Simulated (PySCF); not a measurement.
NICS in isomers of C7H7OP.

Definitions: NICS(0) = −σiso at the ring centroid; NICS(1) = −σiso and NICS(1)zz = −σzz at ±1 Å along the ring normal z. Level: GIAO PBE0/pcSseg-1 (PySCF, non-relativistic, gas phase) on the GFN2-xTB geometries, one conformer each. Atom numbers follow the mapped SMILES.

Problem. Order these rings by mean NICS(1)zz, lowest (most negative) first (ppm).
A. ring C3–P4–C5–O7–C8 in `[CH:1]#[C:2][c:3]1[p:4][c:5]([CH3:6])[o:7][c:8]1[CH3:9]`
B. ring C5–C6–C7–C8–O9 in `[CH:1]#[C:2][CH2:3][PH:4][c:5]1[cH:6][cH:7][cH:8][o:9]1`
C. ring C2–C3–C4–P5–C6–C9 in `[CH3:1][c:2]1[cH:3][cH:4][p:5][c:6]([CH:7]=[O:8])[cH:9]1`
D. ring C4–C5–C6–C7–C8–P9 in `[CH3:1][C:2](=[O:3])[c:4]1[cH:5][cH:6][cH:7][cH:8][p:9]1`

Solution. B (-26.9), D (-25.8), C (-24.6), A (-20.6).

| SMILES | ring | NICS(0) | NICS(1) | NICS(1)zz | HOMA | rms pucker (Å) | ring atoms with four or more neighbours |
| --- | --- | --- | --- | --- | --- | --- | --- |
| C#CCPc1ccco1 | 5-membered ring with O; formal bonds all aromatic | -11.7 | -10.3 | -26.9 | 0.50 | 0.00 | 0 |
| CC(=O)c1ccccp1 | 6-membered ring with P; formal bonds all aromatic | -7.1 | -10.5 | -25.8 | 0.91 | 0.00 | 0 |
| Cc1ccpc(C=O)c1 | 6-membered ring with P; formal bonds all aromatic | -6.8 | -10.2 | -24.6 | 0.90 | 0.00 | 0 |
| C#Cc1pc(C)oc1C | 5-membered ring with O and P; formal bonds all aromatic | -10.3 | -9.8 | -20.6 | 0.39 | 0.00 | 0 |

NICS(0) gives another order. The isotropic NICS(1) gives another order. Over the 4 rings with a HOMA value its correlation coefficient with NICS(1)zz is -0.46. HOMA uses Krygowski's 1993 parameters. NICS(1) and NICS(1)zz are means over the two faces.

Cost: 4 timed runs behind this (PBE0/pcSseg-1 NMR shielding; inputs of 16 atoms) took 29 s to 1.8 min of wall time each, on one thread of Arm Neoverse V1 or Intel Xeon 6975P-C (where recorded). Some hosts were shared with other jobs.
